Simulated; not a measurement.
Results of a calculation; reference values are marked as such.
Polarisability of the rutherfordium ion Rf2+, [Rn] 5f14 7s2, at imaginary frequency. Level of theory: scalar-relativistic Kohn-Sham, LDA (Slater exchange, Perdew-Wang correlation), spin-polarised, spherical densities, finite nucleus; Fermi nuclear charge, rms radius 5.95 fm (estimated from 0.836 A^(1/3) + 0.57 fm) (a radial shooting solver on a logarithmic mesh with Libxc functionals). Response by self-consistent Sternheimer equations with the Hartree and adiabatic LDA kernel, the relativistic mass of each level held fixed and spin-orbit coupling left out.

w (hartree)  alpha1(iw) (bohr^3)  alpha2(iw) (bohr^5)
0.00266                    27.25                387.0
0.0143                     27.21                380.9
0.0360                     26.96                351.0
0.0697                     26.20                286.4
0.118                      24.47                211.4
0.186                      21.41                153.8
0.280                      17.20                114.6
0.413                      12.72                84.70
0.605                      8.907                59.11
0.892                      6.065                37.85
1.35                       4.009                22.07
2.12                       2.471                11.60
3.59                       1.320                5.212
6.94                      0.5336                1.770
17.5                      0.1222               0.3400

Static values: alpha1 = 27.25 bohr^3 (4.039 angstrom^3; uncoupled 47.04), alpha2 = 387.3 bohr^5, alpha3 = 1971 bohr^7. C6 = 235.3, C8 = 9816, triple-dipole C9 = 4338 atomic units. One-pole (London) frequency 4 C6 / (3 alpha1^2) = 0.422 hartree, against 0.759 for minus the highest occupied eigenvalue.

Timing: the run behind this needed 2.4 s (wall time) on one thread (processor not recorded).
